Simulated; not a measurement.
Consider the redistribution: `C[SiH2][SiH2]C=N` + `N[SiH](F)[SiH2]F` → `C[SiH2][SiH2][SiH2]F` + `N=C[SiH](N)F`.

Program: an electronic-structure code. Geometries: PBE0-D4/def2-TZVP. ΔE: electronic, gas phase. CBS: MP2 limit from def2 TZ/QZ plus the TZ coupled-cluster correction, frozen cores. DFT in def2-TZVPP. B3LYP here is the variant with VWN-RPA as its local correlation; programs differ in this. One conformer a species, not always the lowest.

Problem. Is it downhill or uphill in electronic energy at CCSD(T)/CBS, and by how much? (Best estimate.)

Solution. Computed: Downhill: ΔE = -23.8 kJ/mol.

Problem. What do these levels give: PBE-D4, r2SCAN-D4, PBE0-D4, B3LYP-D4, ωB97X-V, PBE, PBE0, B3LYP, HF/def2-TZVPP, MP2/def2-QZVPP, SCS-MP2/def2-QZVPP, MP2/CBS(def2)? (Best estimate.)

Solution. Computed: PBE-D4 -23.8, r2SCAN-D4 -27.4, PBE0-D4 -25.1, B3LYP-D4 -21.7, ωB97X-V -22.3, PBE -24.1, PBE0 -25.3, B3LYP -22.1, HF/def2-TZVPP -21.5, MP2/def2-QZVPP -23.4, SCS-MP2/def2-QZVPP -21.6, MP2/CBS(def2) -23.1 kJ/mol.

Largest T1 diagnostic among the species: 0.013.

Wall times of runs on species here: CCSD(T)/def2-TZVPP single point (4 runs), 7 s to 15 min each. They ran on 2 to 4 threads of various AMD EPYC and Arm Neoverse processors, plus one NVIDIA H100 GPU for one of the runs. Shared hosts and GPUs; development build.
